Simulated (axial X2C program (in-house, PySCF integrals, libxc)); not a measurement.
What spin–orbit coupling does to BeAt

Computed with an axial X2C code built on PySCF integrals. Spin-free means the one-electron spin-free X2C Hamiltonian; two-component (2c) means X2C with spin–orbit coupling and atomic mean-field two-electron Coulomb and Gaunt terms, so the difference of the two also holds small scalar two-electron terms. Basis: At dyall-cv3z [12s14p10d5f1g], Be dyall-cv3z [8s8p3d1f] (cores contracted in-house); Gaussian nuclei, density fitting, unrestricted open shells. Masses: At 209.987 u, Be 9.012 u.

Spin-free state: M_S = 1/2, Λ = 0 (beyond evenly filled blocks: σα); fragments At + Be.

```csv
level,Re (Å),ωe (cm⁻¹),De (eV),μ (D)
PBE0,2.269,565.9,2.586,0.40
TPSSh,2.283,551.5,2.541,0.32
```

Dipoles are positive if Be is the positive end.

Two-component determinant lowest at the distance of the search:

Ω = 1/2 (⟨Sz⟩ = 0.49, ⟨Lz⟩ = 0.01 at PBE0); fragments At + Be.

```
level  Re (Å)  ωe (cm⁻¹)  De (eV)  μ (D)
 PBE0   2.295      531.1    1.831   0.20
TPSSh   2.310      515.8    1.828   0.12
```

Q: From the two tables, how do the constants change at the PBE0 level (2c against spin-free)?

A: At the PBE0 level Re increases by 0.026 Å and ωe falls by 34.8 cm⁻¹; De changes by -0.755 eV.

The state is one determinant whose occupation by symmetry is held fixed; it was picked as the lowest of a PBE0 search that is not exhaustive. De is counted from the lowest determinant-based energies of the atoms at the same level, without counterpoise correction. Density functionals use the spin component along the axis (collinear). The functionals have no current-density term, which raises determinants with orbital currents, atoms included.

Timing: 4 timed runs behind this (inputs of 2 atoms) took 10 to 23 s of wall time each, on one thread of Arm Neoverse V1. The hosts were shared, so the times are rough.
